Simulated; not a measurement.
An input meant for the cluster YC₄⁺ (charge 1, singlet; scaled by 0.92).

```yaml
crystal:
  periodic: [false, false, false]
  atoms:
    - {symbol: Y, position_ang: [-1.339937, 0.279483, -0.092618]}
    - {symbol: C, position_ang: [0.815266, 0.476930, 0.078984]}
    - {symbol: C, position_ang: [-0.329714, -1.515886, -0.078242]}
    - {symbol: C, position_ang: [0.560774, -0.763948, 0.016114]}
    - {symbol: C, position_ang: [0.293611, 1.523422, 0.075753]}
basis:
  gaussian: {orbitals: def2-TZVPP}
total_charge: 1
hamiltonian: {xc: {name: HF}}
correlation: {method: mp2, frozen_orbitals: {Y: 9}}
scf: {omitted_lower_state_checks: [starts]}
output: {forces: true}
```

```sh
$ dft run in.yaml --threads 4 --pin off --events-out ev --progress --plain --max-ram 4787MiB
```

Shortened log:

```
Functional definition: HF
Error: "frozen_orbitals" has no count for C
```

In this input frozen orbitals are typed for one element alone, and the program wants a count for each (the count typed has to fit that element's core, too). The program refused the input.

Cost: the calculation behind this (5 atoms in its input) lasted 0.05 s of wall time on 4 threads of Intel Xeon Platinum 8259CL. The host was shared, and the program was a development build.
